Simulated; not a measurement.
**Insertion of a divalent centre (a silylene, a carbene or their kin)**

Start structure (SiHCl3, closed shell), relaxed at PBE0-D4/def2-TZVP:

```
5
angstrom
Si -0.2869 -0.6756 -1.0005
Cl 1.7551 -1.1009 -1.0141
Cl -0.9704 -2.0521 0.4099
H -0.5772 2.3471 0.4629
Cl 0.0795 1.4814 1.1416
```

The step: SiCl₂ + HCl → SiHCl₃ ([Cl][SiH]([Cl])[Cl]); bonds formed: Si1–H4, Si1–Cl5; bonds broken: H4–Cl5. Computed with an electronic-structure code (basis: def2-TZVPP and def2-QZVPP); correlated methods freeze the cores. Extrapolation: Hartree–Fock as exp(−7.88 √X), correlation as X^−2.97. Energies below are by CCSD(T) at an estimated basis limit (MP2 extrapolated from triple and quadruple zeta, plus CCSD(T) − MP2 in triple zeta).

What are the electronic barrier and the energy of the step, from the start structure to the end structure? (To be estimated.)

Computed: Barrier 0.742 eV; step energy -2.429 eV (downhill); reverse barrier, their difference, 3.170 eV. Barrier and step energy count from the start structure, the reverse barrier from the end structure.

The saddle point: One imaginary mode of 912i cm⁻¹.
| pair | start (Å) | saddle (Å) | end (Å) |
| --- | --- | --- | --- |
| Si1–H4 | 3.37 | 1.64 | 1.47 |
| Si1–Cl5 | 3.06 | 2.52 | 2.03 |
| H4–Cl5 | 1.28 | 1.57 | 2.87 |

Zero-point energy (harmonic, PBE0-D4): ZPE is 0.292 eV at the start and 0.259 eV at the saddle, so the barrier goes from 0.742 to 0.708 eV.

T1 diagnostic: at most 0.013. The restricted Hartree–Fock reference is unstable towards an unrestricted one at one or more of these structures. The start structure is not quite a true minimum (one mode of 45i cm⁻¹).

Losses and insertions of silylenes and their heavier kin drive the gas-phase chemistry of silicon and germanium vapour deposition.

Labels in which every atom is bracketed show which atoms are joined, not bond orders.

For scale, one of the runs: CCSD(T)/def2-TZVPP, 182 basis functions, launched by `dft run in.yaml --threads 2 --pin off --events-out ev --progress --plain --max-ram 4352MiB`. Time: 36 s of wall clock on 2 CPU threads of an Arm Neoverse V2; the host was shared. Peak host memory: 1.5 GiB.
